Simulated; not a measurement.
Pd4+, 42 electrons, occupied as [Kr] 4d5 5p1 (not the ground configuration). All-electron calculation, scalar-relativistic Kohn-Sham, r2SCAN, spin-polarised, spherical densities, finite nucleus; open shells are filled with parallel spins first (spin-orbit coupling, left out, can overturn this in heavy ions); meta-GGA in the generalised Kohn-Sham scheme; Fermi nuclear charge, rms radius 4.5318 fm. Program: a radial shooting solver on a logarithmic mesh with Libxc functionals.

X-ray form factor f0, the Fourier transform of the density (f0(0) = 42):

| sin(theta)/lambda (1/angstrom) | f0 (electrons) |
|---|---|
| 0.05 | 41.511 |
| 0.1 | 40.157 |
| 0.15 | 38.211 |
| 0.2 | 35.966 |
| 0.25 | 33.639 |
| 0.3 | 31.363 |
| 0.4 | 27.241 |
| 0.5 | 23.894 |
| 0.6 | 21.313 |
| 0.8 | 17.662 |
| 1 | 14.834 |
| 1.25 | 11.740 |
| 1.5 | 9.269 |
| 2 | 6.437 |

The run behind this took 0.18 s of wall time on one thread (processor not recorded).
